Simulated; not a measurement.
C4H4CuO10²⁻ (relaxed from a model of trans-[Cu(H2O)2(ox)2]2-, whose bonding it doesn't keep). The state is a doublet with charge -2. Geometry r2SCAN-D4/def2-SVP; atoms count from 1.

Cartesian coordinates in Å:
```
C 2.4442 -1.1930 0.4682
C 2.7119 0.3528 0.3699
C -2.4386 1.1918 -0.4625
C -2.7064 -0.3540 -0.3645
Cu 0.0031 -0.0011 -0.0029
O 0.3928 0.1077 2.7403
O -0.4098 -0.1042 -2.7530
O 1.1822 -1.5083 0.4554
O 3.3725 -1.9846 0.5771
O 3.8539 0.7948 0.4009
O 1.6285 1.0686 0.2905
O -1.1764 1.5067 -0.4588
O -3.3673 1.9841 -0.5634
O -3.8487 -0.7954 -0.3876
O -1.6228 -1.0705 -0.2946
H 0.8407 0.7509 2.1615
H 0.5867 -0.7153 2.2562
H -0.5961 0.7172 -2.2631
H -0.8504 -0.7483 -2.1696
```

Single mean-field runs in def2-TZVP are fitted with def2-universal-jkfit. A multiply charged anion in the gas phase is held together partly by the finite basis. In the doublet geometry the species has come apart into loosely held pieces. Another isomer (doublet) lies 0.32 eV lower at PBE0-D4/def2-TZVP; other spin states weren't run for this one.

(1) Estimate the Mulliken populations from the PBE0/def2-TZVP orbitals of the program.

(2) Where does the spin sit?

(3) And the Mayer bond orders between heavy atoms (over 0.3)?

Results:

(1) 
| atom | charge (e) | spin (α − β) | d electrons |
| --- | --- | --- | --- |
| C1 | 0.25 | 0.00 | – |
| C2 | 0.25 | 0.00 | – |
| C3 | 0.25 | 0.00 | – |
| C4 | 0.25 | 0.00 | – |
| Cu5 | 0.26 | 0.64 | 9.54 |
| O6 | -0.63 | 0.00 | – |
| O7 | -0.63 | 0.00 | – |
| O8 | -0.42 | 0.08 | – |
| O9 | -0.41 | 0.01 | – |
| O10 | -0.41 | 0.01 | – |
| O11 | -0.42 | 0.08 | – |
| O12 | -0.43 | 0.09 | – |
| O13 | -0.41 | 0.01 | – |
| O14 | -0.41 | 0.01 | – |
| O15 | -0.43 | 0.09 | – |
| H16 | 0.33 | 0.00 | – |
| H17 | 0.33 | 0.00 | – |
| H18 | 0.33 | 0.00 | – |
| H19 | 0.33 | 0.00 | – |
Mulliken values depend strongly on the basis.

(2) Summed by element: C -0.01, Cu 0.64, O 0.38, H 0.00, of 1 unpaired in all. Largest on single atoms: Cu5 0.64, O12 0.09, O15 0.09.

(3) Cu5–O8 0.56 (1.97 Å); Cu5–O11 0.56 (1.97 Å); Cu5–O12 0.56 (1.97 Å); Cu5–O15 0.56 (1.97 Å); C1–C2 0.86 (1.57 Å); C1–O8 1.33 (1.30 Å); C1–O9 2.01 (1.22 Å); C2–O10 2.01 (1.22 Å); C2–O11 1.33 (1.30 Å); C3–C4 0.86 (1.57 Å); C3–O12 1.33 (1.30 Å); C3–O13 2.01 (1.22 Å); C4–O14 2.01 (1.22 Å); C4–O15 1.33 (1.30 Å).
